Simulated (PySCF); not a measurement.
Input of a response calculation (the driver script's job line, then coordinates in Å):

```
{"job": {"kind": "uv", "xc": "CAM-B3LYP", "basis": "def2-SVPD", "nstates": 8, "ntriplets": 3}, "charge": 0, "multiplicity": 1}
N     -2.322108     0.522786    -0.371686
Ge    -1.126339    -0.723647     0.158878
Br    -1.474726    -0.881611     2.401354
C      0.746219    -0.311995    -0.084355
C      1.943111    -0.578601    -0.528827
C      1.832521     0.702788     0.223452
H     -2.381171     1.385246     0.151915
H     -2.390330     0.730214    -1.355812
H     -1.517800    -2.033199    -0.485537
H      2.608412    -1.224675    -1.047494
H      2.230382     0.768986     1.229743
H      1.853027     1.643021    -0.317658
```

Output (SCF cycles cut):

```
converged SCF energy = -4823.2707337375

Static polarisability (au): isotropic 91.895, principal 79.850 86.911 108.923

Singlet excitations
state   eV       nm        f      main configurations
  1   5.5069    225.1   0.00558   H-1->L 0.64, H->L 0.12, H-4->L 0.11
  2   5.7871    214.2   0.19177   H->L 0.80, H-1->L 0.11
  3   6.3984    193.8   0.00631   H-2->L 0.31, H-4->L 0.27, H-1->L 0.13
  4   6.5016    190.7   0.01264   H-2->L 0.46, H-4->L 0.22
  5   6.5528    189.2   0.00537   H-3->L 0.64, H-3->L+1 0.08
  6   6.7476    183.7   0.03306   H-1->L+1 0.32, H->L+1 0.29
  7   7.0113    176.8   0.00720   H->L+2 0.48, H-5->L 0.14, H-6->L 0.08
  8   7.1381    173.7   0.00869   H->L+2 0.31, H-1->L+2 0.24, H-5->L 0.12

Triplet excitations (Tamm-Dancoff, eV): 3.7644 5.1339 5.9830
```

Method: TDDFT CAM-B3LYP/def2-SVPD, vertical, gas phase, core orbitals frozen in the response (PySCF). The structure is a single GFN2-xTB conformer in the gas phase; no vibrational or solvent corrections. The CAM-B3LYP/def2-SVPD calculation is non-relativistic and has no spin–orbit coupling, an omission that weighs most on bromine and germanium.

What is the total energy of state 3 at this geometry?

-4823.27073 + 0.23514 = -4823.03559 hartree.

What is the gap between the lowest singlet and the lowest triplet?

5.5069 − 3.7644 = 1.7425 eV (full response against Tamm–Dancoff).

Give the energy of state 3 in hartree, cm⁻¹ and kJ/mol.

0.23514 hartree, 51607 cm⁻¹, 617.4 kJ/mol.

How much of the mean polarisability do the listed states account for?

The sum over states Σ f/ΔE² (ΔE in hartree) gives 5.58 au, 6% of the total; the rest comes from higher roots of the same response equations.

What transition dipole goes with state 2?

|μ|² = 3f / (2ΔE) = 3 × 0.1918 / (2 × 0.2127) = 1.353 au, so |μ| = 2.96 D.

Write the structure that the coordinates describe.

`[NH2][Ge@H]([Br])[C]1=CC1` (C3H6BrGeN), point group C1.

H and L stand for HOMO and LUMO.

Conformer computed: `[NH2:1][Ge@H:2]([Br:3])[C:4]1=[CH:5][CH2:6]1`: N1–Ge2–C4–C5 -126°, H–N1–Ge2–Br3 48°, H–N1–Ge2–Br3 -177°.

Time and hardware: the TDDFT CAM-B3LYP/def2-SVPD run behind this (12 atoms in its input) took 1.7 min of wall time on one thread of Arm Neoverse N1, with a peak memory of 1 GiB. The host was shared, so the time is rough.
